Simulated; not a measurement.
Two isomers of CH5BF2Si: A = `CB[SiH](F)F`, B = `CB(F)[SiH2]F`.

Calculated with an electronic-structure code (gas phase, PBE0-D4/def2-TZVP geometries, no zero-point term in ΔE). CCSD(T)/CBS is the MP2 limit (def2-TZVPP, def2-QZVPP) plus CCSD(T) − MP2 in def2-TZVPP, frozen cores. DFT in def2-TZVPP. B3LYP here is the variant with VWN-RPA as its local correlation; programs differ in this. Each species was taken in one conformer, which may not be the lowest.

Task: Which is lower in electronic energy at CCSD(T)/CBS, and by how much? (Estimate.)

Result: the program gave: A, by 6.8 kJ/mol.

Task: Give E(B) − E(A) in kJ/mol with PBE-D4, CCSD/def2-TZVPP, B2PLYP, r2SCAN-D4, B3LYP, ωB97M-V, B3LYP-D4. (Best estimate.)

Result: Computed: PBE-D4 -6.9, CCSD/def2-TZVPP 4.8, B2PLYP 2.7, r2SCAN-D4 0.5, B3LYP -0.2, ωB97M-V 2.1, B3LYP-D4 0.4. The order is the other way round with PBE-D4.

Largest T1 diagnostic: 0.013.

From PBE to PBE0 (25 % exact exchange), in def2-TZVPP and without D4, E(B) − E(A) moves by +4.7 kJ/mol.

Wall times of runs on species here (10 atoms): PBE-D4/def2-TZVPP single point (2 runs), 1.4 to 2.1 s each; CCSD(T)/def2-TZVPP single point (2 runs), 70 s to 1.8 min each. They ran on 4 threads of Arm Neoverse V1 or Intel Xeon Platinum 8488C. The hosts were shared with other jobs. The program was a development build.
